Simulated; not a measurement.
## Reading a saddle point

A first-order saddle point of SiN₂H₁₀O, closed shell, PBE0-D4/def2-TZVP, with one imaginary mode of 1366i cm⁻¹:

```
14
angstrom
Si 0.2184 1.0817 -0.0470
H -0.8978 0.1171 1.1277
H 1.1543 1.8039 -0.9946
H -0.7956 2.1352 0.2239
N 1.4255 0.4761 0.9990
H -0.6917 -1.1406 -0.6997
N -0.4448 -0.1088 -1.3027
H -0.9934 -0.8418 0.8679
O -1.0755 -1.9161 0.2357
H 2.3687 0.8188 0.9225
H 1.2146 0.0589 1.8891
H -1.3224 0.2250 -1.6918
H 0.2051 -0.2224 -2.0725
H -0.3652 -2.4869 0.5425
```

Basis: def2-TZVPP and def2-QZVPP; cores frozen in the correlated methods. Extrapolation: Hartree–Fock as exp(−7.88 √X), correlation as X^−2.97.

Task: Which contacts change along the imaginary mode, and what lies on either side? (A judgement: the text doesn't fix the answer.)

Result: The calculation gives: The step is SiNH₅ ([NH2][SiH3]) + H₂O + NH₃ → SiN₂H₆ ([NH2][SiH2][NH2]) + H₂O + H₂, with the molecules in contact on both sides. Shortening one way: Si1–N7, H2–H8, H6–O9; lengthening the same way: Si1–H2, H6–N7, H8–O9.
| pair | one side (Å) | saddle (Å) | other side (Å) |
| --- | --- | --- | --- |
| Si1–N7 | 2.78 | 1.85 | 1.74 |
| H2–H8 | 1.96 | 1.00 | 0.75 |
| H6–O9 | 2.19 | 1.27 | 0.98 |
| Si1–H2 | 1.49 | 1.89 | 4.55 |
| H6–N7 | 1.02 | 1.22 | 1.97 |
| H8–O9 | 0.96 | 1.25 | 2.55 |

Task: Which side is lower, and how far does the saddle lie above each? (An estimate is asked for; the value comes from the calculation.)

Result: The calculation gives: The side with Si1–N7, H2–H8, H6–O9 short is lower by 0.503 eV; the saddle lies 1.923 eV above it and 1.421 eV above the other (CCSD(T) at an estimated basis limit (MP2 extrapolated from triple and quadruple zeta, plus CCSD(T) − MP2 in triple zeta); electronic energies).

T1 diagnostic: at most 0.011.

Labels in which every atom is bracketed show which atoms are joined, not bond orders.

For scale, one of the runs: CCSD(T)/def2-TZVPP, 275 basis functions, launched by `dft run in.yaml --threads 8 --pin off --events-out ev --progress --plain --max-ram 19148MiB`. The run took 120 s on 8 CPU threads of an Arm Neoverse V1 (shared host), with 7.7 GiB of host memory at its peak.
